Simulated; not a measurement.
Polarisabilities and homonuclear dispersion coefficients (atomic units). Calculated with a radial shooting solver on a logarithmic mesh with Libxc functionals: non-relativistic Kohn-Sham, LB94 model potential, spin-unpolarised, spherical densities, point nucleus. Response by self-consistent Sternheimer equations with the Hartree and adiabatic LDA kernel. For heavy and open-shell atoms this level of theory can miss by tens of per cent. "Uncoupled" leaves out the induced potential. Quadrupole and octupole values are given only where no p, d or f shell is open. The Sternheimer factor gamma scales a distant field gradient at the nucleus by 1 - gamma.

species  configuration  alpha1 (bohr^3)  alpha1, uncoupled  alpha2 (bohr^5)  alpha3 (bohr^7)     C6     C8  Sternheimer gamma  recommended alpha1
Cd       [Kr] 4d10 5s2            39.77              76.75            317.3             4592  329.2  14750              -20.6            46 +/- 2
Cd+      [Kr] 4d10 5s1            19.03              31.48            87.48            847.6  106.4   2816              -22.9                   -
Cd2+         [Kr] 4d10            5.097              7.741            18.19            82.89  25.75  380.7              -23.9                   -
Cd3+          [Kr] 4d9            3.591              5.365                -                -  16.02      -                  -                   -
Cd4+          [Kr] 4d8            2.677              3.969                -                -  10.58      -                  -                   -
Cd5+          [Kr] 4d7            2.076              3.076                -                -  7.292      -                  -                   -
Cd6+          [Kr] 4d6            1.659              2.469                -                -  5.186      -                  -                   -

Recommended values: Schwerdtfeger and Nagle, table of static dipole polarisabilities (2023 update), measured or computed.

Beside tabulated values, note that relativity, absent from the non-relativistic runs, is large for the heavy elements, and spin-unpolarised runs miss the spin-polarisation part of the exchange energy of open shells.

Run times: 7 timed runs behind this took 0.94 to 6.1 s of wall time each (median 0.95 s), on one thread (processor not recorded).
